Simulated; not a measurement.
`C[O][Ga]([CH3])[Cl]` → `[CH3][Ga][Cl]`• + `C[O]`•  (homolysis of the Ga–O bond)

Program: an electronic-structure code. Geometries: PBE0-D4/def2-TZVP. ΔE: electronic, gas phase. CCSD(T)/CBS adds triple-zeta CCSD(T) − MP2 to the extrapolated MP2 energy (def2 sets, frozen cores). Functionals use def2-TZVPP. B3LYP here is the variant with VWN-RPA as its local correlation; programs differ in this. No spin–orbit coupling; open shells (•) take unrestricted orbitals. For Ga outer-core shells are correlated without core-valence functions, which leaves a few kJ/mol of doubt a bond. Scalar relativity is left out up to krypton. Each species was taken in one conformer, which may not be the lowest.

```
             level  ΔE (kcal/mol)
       LDA (SPW92)          103.4
           PBE0-D4           88.9
          BHLYP-D4           86.6
           ωB97X-V           93.9
            B2PLYP           91.5
              PBE0           87.0
             B3LYP           84.0
SCS-MP2/def2-TZVPP          102.0
```

**Question.** What does CCSD(T)/CBS give? (An estimate is asked.)

**Answer.** Computed: +99.1 kcal/mol. The listed levels differ from it by 4.3, -10.2, -12.5, -5.2, -7.6, -12.1, -15.1, 2.9 kcal/mol.

Largest T1 diagnostic among the species: 0.019.

From BLYP to BHLYP (50 % exact exchange), in def2-TZVPP and without D4, ΔE moves by +2.8 kcal/mol. In def2-TZVPP, CCSD(T) changes the Hartree–Fock value by +33.7 kcal/mol (the triples alone add +2.6 kcal/mol) and MP2 changes it by +42.9 kcal/mol; breaking electron pairs costs correlation energy, which Hartree–Fock lacks. Leaving LDA and LC-ωPBE aside and taking each functional with its dispersion term where it has one, the values, not all of them listed here, spread over 9.5 kcal/mol, from BLYP-D4 to PBE-QIDH. LDA lies +17.1 kcal/mol from PBE without D4, its usual overbinding.

CCSD(T)/CBS has its own doubt, a few kJ/mol and more with outer-core shells, so smaller differences from it don't rank the levels.

Wall-clock times of runs on species here (5 to 11 atoms): LC-wPBE/def2-TZVPP single point, 1.2 s on 4 threads; BLYP-D4/def2-TZVPP single point (3 runs), 0.95 to 2.5 s each on 2 to 4 threads; PBE0-D4/def2-TZVPP single point (3 runs), 1.5 to 3.9 s each on 2 to 4 threads; wB97X-V/def2-TZVPP single point (3 runs), 3.4 to 10 s each on 2 to 4 threads; PBE0-D4/def2-TZVP vibrational analysis (3 runs), 23 to 79 s each on 2 to 4 threads; CCSD(T)/def2-TZVPP single point (3 runs), 9.5 s to 1.8 min each on 2 to 4 threads. The processor was AMD EPYC 9R45 (where recorded). Some hosts were shared, so the times are rough. The program was a development build.
